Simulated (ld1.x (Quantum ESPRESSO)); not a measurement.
# An odd input for ld1.x (Quantum ESPRESSO) 7.5 (Np (Z = 93))

Command:

```bash
ld1.x < Np.in > Np.out
```

Input:

```
&input
   title='Np', zed=93., rel=1, dft='PBE', iswitch=3,
   config='[Rn] 5f4 6d1 7s0 7p0',
   nld=4, rlderiv=4.25, eminld=-7.0, emaxld=5.0, deld=0.02
 /
 &inputp
   pseudotype=2, tm=.true., lloc=0,
   nlcc=.true., new_core_ps=.true.,
   file_pseudopw='Np.UPF', file_wfcaegen='ae.wfc', file_wfcncgen='nc.wfc', file_beta='beta', file_chi='chi'
 /
4
6P  2  1   6.00   0.00  2.45  2.45  0.0
6D  3  2   1.00   0.00  3.90  3.90  0.0
5F  4  3   4.00   0.00  1.30  1.30  0.0
6S  1  0   2.00   0.00  1.50  1.50  0.0
 &test
   configts(1)='5f4 6s2 6p6 6d1 7s0 7p0'
 /
```

This is an input that runs to its end, with one change: tm switched.

Task: How does the run end?

Result: The program runs through. The occupied levels of the test differ from the all-electron ones by at most 0.00006 Ry (unchanged input: 0.00004 Ry).

```
     4 3     5F   1( 4.00)       -1.28664       -1.28657       -0.00006
     1 0     6S   1( 2.00)       -4.65089       -4.65093        0.00004
     2 1     6P   1( 6.00)       -2.73816       -2.73816        0.00000
     3 2     6D   1( 1.00)       -1.05191       -1.05191        0.00000
     2 0     7S   1( 0.00)       -1.11490       -1.12312        0.00822  !
     3 1     7P   1( 0.00)       -0.75201       -0.75851        0.00650  !

     eps = 8.0E-15  iter = 15

     Etot =  -57533.254965 Ry,  -28766.627483 Ha, -782779.811422 eV
     Etotps =  -206.512113 Ry,    -103.256056 Ha,   -2809.740431 eV

     Ekin =      64.734905 Ry,      32.367452 Ha,     880.763251 eV
     Encl =    -227.238999 Ry,    -113.619500 Ha,   -3091.744093 eV
     Ehrt =      91.540325 Ry,      45.770162 Ha,    1245.469568 eV
     Ecxc =    -104.490265 Ry,     -52.245132 Ha,   -1421.662476 eV
     (Ecc =     -85.691983 Ry,     -42.845991 Ha,   -1165.898823 eV)
     Epseu=     -31.058078 Ry,     -15.529039 Ha,    -422.566681 eV

     ---------------------- End of pseudopotential test ----------------------
```

Of two timed runs behind this, the shorter needed 0.95 s of wall time and the longer 3.1 s, on one thread (processor not recorded).
